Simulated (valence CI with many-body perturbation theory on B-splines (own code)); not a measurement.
Values are calculated unless marked as measured or tabulated.
## Bh100+: what the settings do

Method: valence CI with perturbative core correlation (CI+MBPT): five valence electrons over a frozen Dirac-Fock core [He], a basis of 6 s, 6 p, 5 d, 3 f, 1 g functions for each j, with the one-electron correlation potential Σ1 (screened to all orders), the two-electron term Σ2, the three-electron term Σ3, Breit, model QED; selected single and double excitations, second order for the rest, scaled by the run's own slope (own B-spline code, finite nucleus).

No measured spectrum was set against this ion. As an estimate, large intervals hold to a few tenths of a per cent, small ones and those within an open d or f shell to about a per cent. Among the levels kept, up to 1700 cm⁻¹ of a level comes from second order outside the variational space, and about a tenth of that is noise between levels of different J, which matters for small intervals.

The reference run has the lowest level (2s^2 2p1/2^2 2p3/2) J=3/2 and an ionisation energy of 36800.2 eV. Its largest variational space holds 10000 state functions.

Levels are named by their leading jj configuration (3d3/2^4 stands for four electrons in 3d with j = 3/2), which in mixed levels can hold well under half, so a name can repeat and another be missing. Letters in brackets count levels of one name in rising energy.

Changed runs:
A. size limit of the variational space 10000 → 1500; second order for the rest on → off; scale of Σ1 1 → 0
B. lowest core n in screening and Σ2 1 → 1
C. scale of Σ1 1 → 0
D. Davidson tolerance 2e-05 → 0.03 (bad on purpose)

Excitation energies of the reference run in eV, and shifts in cm⁻¹:

```tsv
Level	Reference	A	B	C	D
(2s^2 2p1/2 2p3/2^2) J=3/2	8628	+173	0	-6663	0
(2s^2 2p1/2 2p3/2^2) J=5/2	8642	-5442	0	-6658	0
(2s^2 2p1/2 2p3/2^2) J=1/2	8747	-7343	0	-6670	0
(2s 2p1/2^2 2p3/2^2) J=5/2	9247	+2407	0	+64	0
(2s 2p1/2^2 2p3/2^2) J=1/2	9435	+1159	0	+52	0
(2s 2p1/2^2 2p3/2^2) J=3/2	9438	+11449	0	+58	0
(2s^2 2p3/2^3) J=3/2	17427	-12108	0	-13334	0
(2s^2 2p1/2^2 3s) J=1/2	17663	-4340	0	-1640	0
(2s^2 2p1/2^2 3p1/2) J=1/2	17852	-4355	0	-44	0
(2s 2p1/2 2p3/2^3) J=3/2 [a]	17946	-5165	0	-6626	0
(2s 2p1/2 2p3/2^3) J=5/2	17985	-2438	0	-6610	0
(2s 2p1/2 2p3/2^3) J=3/2 [b]	18123	-2395	0	-6620	0
Ionisation energy (eV)	36800.2	-1.9	0	-0.28	0
```

No effect on these energies: B, D.

Cost: 5 timed runs behind this took 3 to 8.5 s of wall time each (median 8.3 s), on one thread of Arm Neoverse V1. The hosts were shared with other jobs.
